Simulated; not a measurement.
Reactions of BClFHS (`FB(S)Cl`).

Program: an electronic-structure code. Geometries: PBE0-D4/def2-TZVP. ΔE: electronic, gas phase. CCSD(T)/CBS adds triple-zeta CCSD(T) − MP2 to the extrapolated MP2 energy (def2 sets, frozen cores). This one scheme is used for every species. Functionals use def2-TZVPP. No spin–orbit coupling; open shells (•) take unrestricted orbitals. For Br outer-core shells are correlated without core-valence functions, which leaves a few kJ/mol of doubt a bond. Scalar relativity is left out up to krypton. One conformer a species, not always the lowest.

```csv
reaction,CCSD(T)/CBS(def2) (kcal/mol)
`FB(S)Cl` + `BO` → `BOB(F)S` + HCl,-4.8
`FB(S)Cl` + H₂S → `FB(S)S` + HCl,?
`FB(S)Cl` + `O[SiH3]` → `[SiH3]OB(S)Cl` + H–F,0.1
`FB(S)Cl` + HCl → `FB(Cl)Cl` + H₂S,-2.5
`FB(S)Cl` + `CNC` → `CN(C)B(F)S` + HCl,-10.4
`FB(S)Cl` + `CCO` → `CCOB(F)Cl` + H₂S,-18.3
`FB(S)Cl` + CH₃OH → `COB(F)Cl` + H₂S,?
`FB(S)Cl` → `F[B]Cl`• + `[SH]`•,108.9
`FB(S)Cl` + NH₃ → `NB(F)S` + HCl,-6.4
`FB(S)Cl` + HBr → `SB(Cl)Br` + H–F,?
```

(1) Fill in the missing values. (Estimate.)

Largest T1 diagnostic: 0.015, for `F[B]Cl`•.

Answers

(1) The program gave: `FB(S)Cl` + H₂S → `FB(S)S` + HCl: +4.6 kcal/mol; `FB(S)Cl` + CH₃OH → `COB(F)Cl` + H₂S: -17.6 kcal/mol; `FB(S)Cl` + HBr → `SB(Cl)Br` + H–F: +12.6 kcal/mol.

Wall times of runs on species here: PBE0-D4/def2-TZVP vibrational analysis (20 runs), 1.2 s to 2.6 min each. They ran on 2 to 4 threads of various AMD EPYC and Arm Neoverse processors (where recorded). Some shared hosts; development build.
